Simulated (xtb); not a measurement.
H$_{2}$B$_{3}$Cl$_{3}$N$_{3}$, charge -1, singlet, geometry from GFN2-xTB (a state made from the parent by changing its charge). Base run: GFN0-xTB (xtb).

Geometry (Å):
```xyz
11

Cl     3.0683    -0.7809    -0.2211
B      1.3952    -0.2446    -0.0973
N      1.0324     1.0727    -0.0348
B     -0.2952     1.3875     0.0602
Cl    -0.8917     3.0424     0.1478
N     -1.3348     0.3632     0.0969
B     -0.9459    -0.9828     0.0319
Cl    -2.1729    -2.2576     0.0732
N      0.4114    -1.3227    -0.0658
H     -2.3078     0.6271     0.1675
H      0.7103    -2.2868    -0.1137
```
Charge -1, spin multiplicity 1.
All else is at xtb's defaults.
Base energy -28.60468 Eh.

Variants of this job, named by their change:

| change | ΔE vs base (kJ/mol) | HOMO-LUMO gap (eV) |
|---|---|---|
| base | 0.00 | 5.88 |
| etemp = 1000 | 0.00 | 5.88 |
| acc = 1000 | 0.00 | 5.88 |
